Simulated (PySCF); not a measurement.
Isomers of C4H9NSi. The calculation used PySCF, PBE0-D3(BJ)/def2-SVP geometry optimisation, gas phase. Energies are electronic, without zero-point or thermal terms, for one conformer each. No frequencies were run at this level. Point groups hold within 0.08 Å.

Question: Rank from lowest to highest electronic energy at this level (kcal/mol).
A. `[CH2:1]=[N:2][SiH:3]1[CH2:4][CH2:5][CH2:6]1` with C1–N2–Si3–C4 133°, N2–Si3–C4–C5 133°, Si3–C4–C5–C6 -22°, C4–C5–C6–Si3 22°, N2–Si3–C6–C5 -132°
B. `[CH2:1]=[N:2][SiH2:3][CH:4]1[CH2:5][CH2:6]1` with C1–N2–Si3–C4 -119°, N2–Si3–C4–C5 85°
C. Si(CN)Me3 (`C[Si](C)(C)C#N`)

Answer: C (0.0), A (32.9), B (43.5).

```csv
SMILES,E (Eh),E rel (kcal/mol),dipole (D),point group,"A, B, C (MHz)"
C[Si](C)(C)C#N,-501.50134,0.0,4.21,–,"3091, 1976, 1975"
C=N[SiH]1CCC1,-501.44894,32.9,0.94,–,"7577, 1750, 1591"
C=N[SiH2]C1CC1,-501.43199,43.5,1.19,C1,"6894, 1565, 1411"
```

Timing: 3 timed runs behind this (PBE0-D3(BJ)/def2-SVP geometry optimisation; inputs of 15 atoms) took 28 s to 2.5 min of wall time each, on one thread of Arm Neoverse V1 or Intel Xeon 6975P-C (where recorded). Some hosts were shared, so the times are rough.
